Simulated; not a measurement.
A search over several starts for the lowest SCF solution of C3H9La⁺, that is LaMe3 with one electron fewer at the given spin, in a small basis.

```yaml
crystal:
  periodic: [false, false, false]
  atoms:
    - {symbol: La, position_ang: [0.009199, 0.004311, 1.028101]}
    - {symbol: C, position_ang: [2.289911, 0.028209, 0.025277]}
    - {symbol: H, position_ang: [2.491704, -0.900755, -0.542978]}
    - {symbol: H, position_ang: [3.102589, 0.128076, 0.772921]}
    - {symbol: H, position_ang: [2.406018, 0.870791, -0.684153]}
    - {symbol: C, position_ang: [-1.168178, 1.967943, 0.046658]}
    - {symbol: H, position_ang: [-1.666530, 2.612034, 0.799286]}
    - {symbol: H, position_ang: [-1.953829, 1.643691, -0.663809]}
    - {symbol: H, position_ang: [-0.471993, 2.617870, -0.519136]}
    - {symbol: C, position_ang: [-1.119615, -1.994987, 0.062154]}
    - {symbol: H, position_ang: [-2.039937, -1.713339, -0.486039]}
    - {symbol: H, position_ang: [-1.417784, -2.746692, 0.821381]}
    - {symbol: H, position_ang: [-0.461566, -2.517162, -0.659664]}
basis:
  gaussian: {orbitals: def2-SVP}
total_charge: 1
magnetization: {spin_polarized: true, initial_magnetization: 1}
hamiltonian: {xc: pbe0, dispersion: d4}
output: {orbitals: {seedname: orbitals}}
```

```sh
$ dft run in.yaml --threads 4 --pin off --events-out ev --progress --plain --max-ram 3916MiB
```

Output, abridged:

```
Functional definition: PBE0
1319 factors; their error is unknown
mean field evaluation 1: about -4080.4263 eV, gradient 6.4e1 eV
mean field evaluation 2: about -4042.6352 eV, gradient 8.9e1 eV
mean field evaluation 4: about -4098.0242 eV, gradient 2.5e1 eV
mean field evaluation 8: about -4101.6208 eV, gradient 1.7e0 eV
mean field evaluation 16: about -4101.6701 eV, gradient 2.5e-2 eV
mean field evaluation 32: about -4101.6702 eV, gradient 1.3e-5 eV
mean field evaluation 64: about -4101.6869 eV, gradient 2.6e0 eV
mean field -4101.74457830 eV, -150.7363329902 hartree, gradient 3.1e-6 eV, S^2 0.770695; 11 other end points of the search recorded, 0 dependent functions left out
reference -4101.74464146 eV, -150.7363353112 hartree; 19, 18 occupied and 100, 101 virtual orbitals, 1319 factors
Total energy: -4101.90212391 eV, -150.7421226846 hartree
```

Hardware: 4 threads of Arm Neoverse V2 on a shared host. Wall time 13 s.

Other converged states that the search met: 0.07 eV higher (⟨S²⟩ = 0.77).

In the def2 sets La takes a core potential; there is no spin–orbit coupling.
